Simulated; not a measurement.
**Relative stability**

The two ends of one reaction step of C3H9NSi, singlet (PBE0-D4/def2-TZVP).

A:

| atom | x (Å) | y (Å) | z (Å) |
| --- | --- | --- | --- |
| Si1 | -0.5821 | -0.1286 | 1.4909 |
| C2 | -0.4189 | -1.9683 | 1.2336 |
| H3 | -1.4709 | 0.4877 | 0.4656 |
| H4 | -1.1573 | 0.1849 | 2.8285 |
| H5 | 0.7407 | 0.5522 | 1.4015 |
| N6 | 0.8561 | -0.7826 | -1.8922 |
| C7 | 0.7584 | 0.3620 | -1.8612 |
| C8 | 0.6326 | 1.8038 | -1.8131 |
| H9 | 0.0045 | -2.1711 | 0.2480 |
| H10 | -1.3939 | -2.4558 | 1.3015 |
| H11 | 0.2347 | -2.4073 | 1.9907 |
| H12 | -0.4135 | 2.0901 | -1.9311 |
| H13 | 0.9905 | 2.1733 | -0.8509 |
| H14 | 1.2192 | 2.2597 | -2.6119 |

B:

```tsv
atom	x (Å)	y (Å)	z (Å)
Si1	-1.8977	0.3445	1.2439
C2	0.9673	-1.0417	0.2735
H3	-3.2185	0.0658	0.6247
H4	-1.5724	-0.7951	2.1579
H5	-1.9923	1.5748	2.0703
N6	-0.7867	0.6649	-0.0330
C7	0.3008	0.1311	-0.3928
C8	1.0364	0.6748	-1.5841
H9	1.0845	-1.8610	-0.4421
H10	1.9752	-0.7651	0.5973
H11	0.4040	-1.3999	1.1335
H12	0.4920	1.5129	-2.0140
H13	2.0409	0.9997	-1.2949
H14	1.1665	-0.1056	-2.3405
```

Computed with an electronic-structure code (basis: def2-TZVPP); correlated methods freeze the cores. B3LYP uses VWN-RPA correlation.

(1) Which structure is lower at CCSD(T), and by how much? (An estimate is asked for; the value comes from the calculation.)

The T1 diagnostic stays at or below 0.013.

## Answers

(1) The calculation gives: B, by 8.09 kcal/mol (electronic energy, against the other). By their contacts, A is a complex of CH₆Si ([CH3][SiH3]) + C₂H₃N (CC#N) and B is C₃H₉NSi (CC(C)=N[SiH3]).

All methods give the same order:

```tsv
method	E(B) − E(A) (kcal/mol)
SPW92	-22.96
PBE-D4	-13.11
BLYP-D4	-9.42
r2SCAN-D4	-13.23
B97M-V	-11.85
PBE0-D4	-14.72
B3LYP-D4	-11.08
r2SCAN0-D4	-14.56
BHLYP-D4	-12.66
CAM-B3LYP-D4	-12.16
wB97X-V	-11.87
wB97M-V	-10.53
B2PLYP	-8.27
PBE-QIDH	-13.02
RPA on PBE	-6.64
HF	-6.15
MP2	-7.60
CCSD	-7.79
CCSD(T)	-8.09
```

Labels in which every atom is bracketed show which atoms are joined, not bond orders.

For scale, one of the runs: CCSD(T)/def2-TZVPP, 292 basis functions, launched by `dft run in.yaml --threads 8 --pin off --events-out ev --progress --plain --max-ram 19148MiB`. The run took 82 s on 8 CPU threads of an Intel Xeon Platinum 8488C (shared host), with 9.4 GiB of host memory at its peak.
